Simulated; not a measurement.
Species: Sm6+. Configuration: [Xe] 4f2 (not the ground configuration). Calculated with a radial shooting solver on a logarithmic mesh with Libxc functionals: scalar-relativistic Kohn-Sham, PBEsol, spin-polarised, spherical densities, finite nucleus; open shells are filled with parallel spins first (spin-orbit coupling, left out, can overturn this in heavy ions); Fermi nuclear charge, rms radius 5.0819 fm.

X-ray form factor f0, the Fourier transform of the density (f0(0) = 56):

sin(theta)/lambda (1/angstrom),f0 (electrons)
0.05,55.492
0.1,54.038
0.15,51.828
0.2,49.121
0.25,46.187
0.3,43.250
0.4,37.914
0.5,33.559
0.6,30.013
0.8,24.434
1,20.365
1.25,17.023
1.5,14.766
2,11.077

Time and hardware: the run behind this took 0.24 s on one thread (processor not recorded).
